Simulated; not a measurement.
All-electron atom: Ds in [Rn] 5f13.5 6d9 7s1.5 (fractional occupations, a model configuration). Method: Dirac Kohn-Sham, PBEsol, spin-unpolarised, spherical densities, point nucleus; open shells fill j = l - 1/2 first; computed with a radial shooting solver on a logarithmic mesh with Libxc functionals.

Radial electron density D(r) = 4 pi r^2 rho(r):

```
   r/bohr * D(r) (the largest magnitude, 225, reaches the edge; | marks zero)
0.0008552 |              *
0.0009955 |                *
 0.001168 |                   *
  0.00136 |                      *
 0.001596 |                         *
 0.001858 |                            *
  0.00218 |                                *
 0.002538 |                                   *
 0.002979 |                                       *
 0.003468 |                                          *
  0.00407 |                                             *
 0.004738 |                                              *
  0.00556 |                                               *
 0.006472 |                                               *
 0.007595 |                                              *
 0.008842 |                                            *
  0.01038 |                                         *
  0.01208 |                                        *
  0.01418 |                                       *
   0.0165 |                                        *
  0.01937 |                                           *
  0.02255 |                                                *
  0.02646 |                                                   *
   0.0308 |                                                     *
  0.03614 |                                                    *
  0.04208 |                                                 *
  0.04938 |                                             *
  0.05749 |                                            *
  0.06746 |                                               *
  0.07853 |                                                    *
  0.09216 |                                                      *
   0.1073 |                                                   *
   0.1259 |                                           *
   0.1466 |                                     *
    0.172 |                                      *
   0.2002 |                                         *
    0.235 |                                         *
   0.2736 |                                  *
    0.321 |                        *
   0.3737 |                 *
   0.4386 |                *
   0.5106 |                *
   0.5992 |               *
   0.6975 |            *
   0.8186 |        *
   0.9529 |      *
    1.118 |    *
    1.302 |   *
    1.528 |  *
    1.779 | *
    2.087 |*
     2.43 |*
    2.851 |*
    3.319 *
    3.895 *
    4.535 *
    5.322 *
    6.195 *
     7.27 *
    8.464 *
```

D(r) has 5 maxima, at r = 0.00579, 0.0315, 0.0914, 0.217, 0.498 bohr, and minima at 0.0137, 0.0557, 0.158, 0.432 bohr, inside which lie 2.22, 10.57, 30.23, 63.75 electrons.

Cost: the run behind this took 0.31 s (wall time) on one thread (processor not recorded).
